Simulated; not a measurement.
Caution: the restricted solution is unstable towards spin-unrestricted or complex orbitals, so a lower solution exists and this singlet may not be the ground state.  By single points with r2SCAN-D4/def2-SVP this is an excited spin state. Its broken-symmetry solution at this geometry lies 1.32 eV above the relaxed state of multiplicity 3. The geometry has D2d symmetry (within 0.05 Å) and had no frequency check at the DFT level, so a distortion to lower symmetry isn't ruled out.

## Cr(CH3)4, multiplicity 1 (charge 0, multiplicity 1)

All values below come from r2SCAN-D4/def2-SVP // PBE-D3(BJ)/def2-SVP.

| Property | Result |
|---|---|
| HOMO | -3.59 eV |
| dipole moment | 0.00 D |
| LUMO | -3.27 eV |
| HOMO–LUMO gap | 0.31 eV |
| fall of the energy when the singlet is solved spin-unrestricted | 14.90 kcal/mol |
| <S²> of the broken-symmetry singlet | 0.922 |
| charge on the central atom (Mulliken) | 0.12 e |
| total energy | -1203.6240 Ha |

```xyz
17

Cr     0.0000     0.0000     0.0000
C      0.5803     1.6583    -0.8127
C      1.5487    -0.5815     1.0053
C     -0.5660    -1.3065    -1.3116
C     -1.5629     0.2297     1.1190
H      1.3553     1.5999    -1.6061
H      0.7556     2.5253    -0.1411
H     -0.4342     1.7544    -1.2893
H      1.8397     0.0162     1.8951
H      2.4408    -0.9085     0.4302
H      0.9668    -1.4851     1.3375
H     -0.7483    -2.3433    -0.9577
H      0.4547    -1.2461    -1.7806
H     -1.3309    -0.9937    -2.0536
H     -1.8641    -0.6224     1.7646
H     -2.4482     0.7266     0.6685
H     -0.9874     0.9766     1.7324
```
